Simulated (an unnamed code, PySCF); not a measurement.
Gas-phase reaction R1 → P1, each structure at its B3LYP-D3(BJ)/def2-TZVP stationary point, reached from a drawn start; harmonic modes at that level show minima.
R1, CF6Si (SMILES FC(F)(F)[Si](F)(F)F) (charge 0, multiplicity 1):
```xyz
8

F      1.5805    -0.2266    -1.0742
C      0.9575    -0.0658     0.1118
F      1.4619     1.0447     0.6887
F      1.2899    -1.1157     0.8913
Si    -0.9387     0.0645    -0.1096
F     -1.2684     1.2993    -1.0223
F     -1.4714    -1.2504    -0.7832
F     -1.6113     0.2500     1.2973
```
P1, CF6Si (SMILES F[C]F.F[Si](F)(F)F) (charge 0, multiplicity 1):
```xyz
8

Si     0.81072     0.81145     0.81226
F      1.72381     1.71456     1.71901
F      1.74620    -0.07837    -0.07817
F     -0.07484     1.75596    -0.07208
F     -0.07713    -0.07456     1.75332
C     -1.08077    -1.06654    -1.07286
F     -1.29930    -2.33930    -0.92812
F     -1.74858    -0.72319    -2.13325
```

P less R. No zero-point or thermal terms. One arrangement of each flexible species, with no search for the lowest. No counterpoise correction.

Frozen-core correlation throughout.

The values were computed with the unnamed code; PySCF for the D3/D4 terms. All values are computed, each at the level named.

PBE/def2-TZVPPD gives 16.46 kcal/mol for the reaction energy.

How do the other levels lie against it? Give each less PBE: PBE-D3(BJ)/def2-TZVPPD, r2SCAN/def2-TZVPPD, B3LYP/def2-TZVPPD, wB97M-V/def2-TZVPPD, B2PLYP/def2-TZVPPD, MP2/aug-cc-pV(Q+d)Z, CCSD(T)/aug-cc-pV(D+d)Z.

PBE-D3(BJ)/def2-TZVPPD 0.49; r2SCAN/def2-TZVPPD -1.22; B3LYP/def2-TZVPPD -5.77; wB97M-V/def2-TZVPPD -5.79; B2PLYP/def2-TZVPPD -6.19; MP2/aug-cc-pV(Q+d)Z -5.15; CCSD(T)/aug-cc-pV(D+d)Z -4.06 kcal/mol. 1 of 7 lie above PBE; the widest gap is to B2PLYP/def2-TZVPPD.
